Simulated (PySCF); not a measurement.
Species: Pd(PH3)(CO)3, C₃H₃O₃PPd (singlet state).
Cartesian coordinates in Å at the PBE0-D3(BJ)/def2-SVP level; atoms count from 1:
```
atom  x, y, z in Å
Pd1   -0.0828   -0.0053   -0.6951
P2     0.2589   -0.0251    1.7027
H3     0.7167    1.1353    2.3846
H4     1.1835   -0.9236    2.3018
H5    -0.8162   -0.3042    2.5900
C6     1.7245    0.0104   -1.4985
O7     2.7537    0.0274   -1.9853
C8    -1.1064    1.6426   -1.0659
O9    -1.7058    2.5831   -1.2953
C10   -1.1103   -1.6463   -1.0856
O11   -1.7178   -2.5798   -1.3226
```

The closed-shell ground state was solved at several levels (PySCF, density fitting, gas phase). Atoms past krypton carry effective core potentials; spin–orbit coupling is left out.

```json
{"level": "CAM-B3LYP/def2-SVPD", "basis functions": "211", "HOMO (eV)": "-8.06", "LUMO (eV)": "-0.16", "gap (eV)": "7.90", "dipole (D)": "2.80"}
{"level": "PBE0/pcSseg-1 (def2-TZVP on Pd)", "basis functions": "181", "HOMO (eV)": "-6.88", "LUMO (eV)": "-1.11", "gap (eV)": "5.77", "dipole (D)": "3.00"}
```

**Question.** Estimate the row for wB97X-D/pcSseg-1 (def2-TZVP on Pd), a basis of 181 functions; the other rows only guide the guess.

**Answer.** HOMO -8.59 eV, LUMO 0.64 eV, gap 9.23 eV, dipole 2.95 D.

**Question.** Over all these levels, which gives the widest orbital gap and which the narrowest?

**Answer.** wB97X-D/pcSseg-1 (def2-TZVP on Pd) (range-separated hybrid) has the widest, 9.23 eV, and PBE0/pcSseg-1 (def2-TZVP on Pd) (global hybrid, 25 % exact exchange) the narrowest, 5.77 eV. The two share the basis. From the narrowest to the widest the HOMO moves by -1.71 eV and the LUMO by +1.75 eV.

**Question.** How far do the dipole and the HOMO energy spread over the levels?

**Answer.** The dipole runs from 2.80 to 3.00 D (mean 2.92 D) and the HOMO from -8.59 to -6.88 eV.

Wall times with 11 atoms in the input: wB97X-D/pcSseg-1 Pd:def2-TZVP NMR shielding, 83 s; PBE0/pcSseg-1 Pd:def2-TZVP NMR shielding, 95 s; TDDFT CAM-B3LYP/def2-SVPD, 10 min. They ran on one thread of Intel Xeon at 2.5 GHz. This isn't a like-for-like benchmark. The hosts were shared with other jobs.
